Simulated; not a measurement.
At LXIII, configuration [Ar] 3d5. All-electron calculation, scalar-relativistic Kohn-Sham, exchange-only LDA, spin-polarised, spherical densities, point nucleus; open shells are filled with parallel spins first (spin-orbit coupling, left out, can overturn this in heavy ions). Program: a radial shooting solver on a logarithmic mesh with Libxc functionals. Some entries of the table are withheld. Estimate them.

orbital  occ.  eigenvalue (eV)  <r> (bohr)
1s up       1        -100276.6     0.01528
1s down     1        -100275.6     0.01528
2s up       1        -21697.62     0.06403
2s down     1        -21667.95     0.06398
2p up       3        -19112.14     0.05850
2p down     3        -19087.09     0.05844
3s up       1        -8144.018      0.1592
3s down     1        -8109.237      0.1595
3p up       3        -7398.801         (1)
3p down     3        -7364.487         (2)
3d up       5        -6764.957      0.1428
3d down     0        -6722.773      0.1432
4s up       0        -4175.202      0.3052
4s down     0        -4162.254      0.3059
4p up       0        -3882.020         (3)
4p down     0        -3869.530         (4)

Answer. 
(1) 3p up <r> (bohr): 0.1598
(2) 3p down <r> (bohr): 0.1601
(3) 4p up <r> (bohr): 0.3126
(4) 4p down <r> (bohr): 0.3134

The run behind this took 0.15 s (wall time) on one thread (processor not recorded).
